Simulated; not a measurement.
`OC[SiH2]Cl` + `N[SiH2]F` → `F[SiH2]N[SiH2]Cl` + CH₃OH  (ligand exchange at the Si–C bond)

Isolated molecules relaxed with PBE0-D4/def2-TZVP; ΔE leaves out vibrations. CCSD(T)/CBS adds triple-zeta CCSD(T) − MP2 to the extrapolated MP2 energy (def2 sets, frozen cores). This one scheme is used for every species. Functionals use def2-TZVPP. One conformer a species, not always the lowest.

Task: Is it downhill or uphill in electronic energy at CCSD(T)/CBS, and by how much? (An estimate is asked.)

Result: Computed: Downhill: ΔE = -18.6 kcal/mol.

Task: What do these levels give: r2SCANh-D4, r2SCANh, BHLYP, CCSD(T)/def2-TZVPP, SCS-MP2/def2-QZVPP, HF/CBS(def2)? (An estimate is asked.)

Result: The calculation gave: r2SCANh-D4 -17.8, r2SCANh -17.6, BHLYP -19.1, CCSD(T)/def2-TZVPP -18.9, SCS-MP2/def2-QZVPP -19.7, HF/CBS(def2) -21.5 kcal/mol.

Task: What do rigid-rotor, harmonic-oscillator terms from PBE0-D4/def2-TZVP frequencies (298.15 K, 1 bar) make of the CCSD(T)/CBS value? (Best estimate.)

Result: The calculation gave: ΔZPE = +0.5 kcal/mol, ΔH = -18.0 kcal/mol, ΔS = 4 J/(mol·K), ΔG = -18.3 kcal/mol. Modes under 50 cm⁻¹ make the entropy rough.

Largest T1 diagnostic among the species: 0.011.

In def2-TZVPP, CCSD(T) changes the Hartree–Fock value by +2.3 kcal/mol (the triples alone add +0.3 kcal/mol) and MP2 changes it by +1.8 kcal/mol. From PBE to PBE0 (25 % exact exchange), in def2-TZVPP and without D4, ΔE moves by −1.3 kcal/mol. Leaving LDA and LC-ωPBE aside and taking each functional with its dispersion term where it has one, the values, not all of them listed here, spread over 4.2 kcal/mol, from BHLYP-D4 to PBE-D4.

Wall-clock times of runs on species here (6 to 10 atoms): PBE-D4/def2-TZVPP single point (4 runs), 1.4 to 3.5 s each on 2 to 4 threads; LC-wPBE/def2-TZVPP single point, 3.4 s on 2 threads; PBE0-D4/def2-TZVP relaxation (4 runs), 6 to 33 s each on 2 to 4 threads; CCSD(T)/def2-QZVPP single point, 87 s on 2 threads. The processor was Arm Neoverse V1 (where recorded). Some hosts were shared, and the program was a development build.
